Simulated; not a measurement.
One start relaxed at several levels (unnamed code in def2-TZVP; PBE unrestricted, r2SCAN unrestricted, B3LYP (VWN5) unrestricted, PBE0 unrestricted): [F3Ge]+, multiplicity 1.

```xyz
4

F     -1.1095    -1.2761     0.0203
Ge     0.0062     0.0367    -0.0092
F      1.6589    -0.3353    -0.0179
F     -0.5556     1.5748     0.0068
```
Charge +1, spin multiplicity 1.

Bonds are judged by distance (1.2 times the sum of covalent radii, 1.32 for bridging hydrogen, 1.5 where pieces are held stiffly; atoms across a flat four-ring of two O, N, S or halogen bridges, and doubly bridged s-block atoms, are not joined).

```json
[
 {"level": "PBE", "first stationary point": "minimum", "lowering from it (kcal/mol)": "0.0", "final structure": "same bonds", "point group": "D3h", "F–Ge bonds (Å)": "1.674", "lowest mode (cm⁻¹)": "202", "rough cost (core-s, shared machine)": "80"},
 {"level": "r2SCAN", "first stationary point": "minimum", "lowering from it (kcal/mol)": "0.0", "final structure": "same bonds", "point group": "D3h", "F–Ge bonds (Å)": "1.652", "lowest mode (cm⁻¹)": "212", "rough cost (core-s, shared machine)": "200"},
 {"level": "B3LYP (VWN5)", "first stationary point": "minimum", "lowering from it (kcal/mol)": "0.0", "final structure": "same bonds", "point group": "D3h", "F–Ge bonds (Å)": "1.659", "lowest mode (cm⁻¹)": "212", "rough cost (core-s, shared machine)": "200"},
 {"level": "PBE0", "first stationary point": "minimum", "lowering from it (kcal/mol)": "0.0", "final structure": "same bonds", "point group": "D3h", "F–Ge bonds (Å)": "1.649", "lowest mode (cm⁻¹)": "215", "rough cost (core-s, shared machine)": "100"}
]
```

No other multiplicity that converged ends lower. At the end point <S²> = 0.00.
